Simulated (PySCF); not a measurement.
## Radial density of Rn⁺ (radon, charge +1)

UHF, [Xe] 4f14 5d10 6s2 6p5, 2P determinant. Computed with PySCF 2.14 in aug-cc-pVQZ-PP with one added diffuse shell each of s, p, d, f, g type with ECP60MDF (8s8p6d4f3g, 117 functions), with a scalar-relativistic core potential. This is the valence pseudo-density: the core potential removes the inner electrons and smooths the orbitals near the nucleus.

| r (bohr) | 4πr²ρ (e/bohr) | 4πr²(ρα − ρβ) |
| --- | --- | --- |
| 0.00239 | 1.305e-05 | 0.0000 |
| 0.00402 | 3.511e-05 | 0.0000 |
| 0.00676 | 8.777e-05 | 0.0000 |
| 0.0114 | 0.0001942 | 0.0000 |
| 0.0191 | 0.0003778 | 0.0000 |
| 0.0322 | 0.0005844 | 0.0000 |
| 0.0541 | 0.0007572 | 0.0000 |
| 0.0910 | 0.001464 | 0.0000 |
| 0.153 | 0.009004 | 0.0001 |
| 0.257 | 0.1388 | 0.0011 |
| 0.433 | 3.579 | 0.0289 |
| 0.728 | 23.94 | 0.1095 |
| 1.22 | 13.33 | 0.0625 |
| 2.06 | 4.741 | 0.6154 |
| 3.46 | 0.8395 | 0.1379 |
| 5.83 | 0.01361 | 0.0014 |

Energies and moments cover only the electrons outside the core potential. Spin-orbit coupling, absent here, splits the open shell strongly.
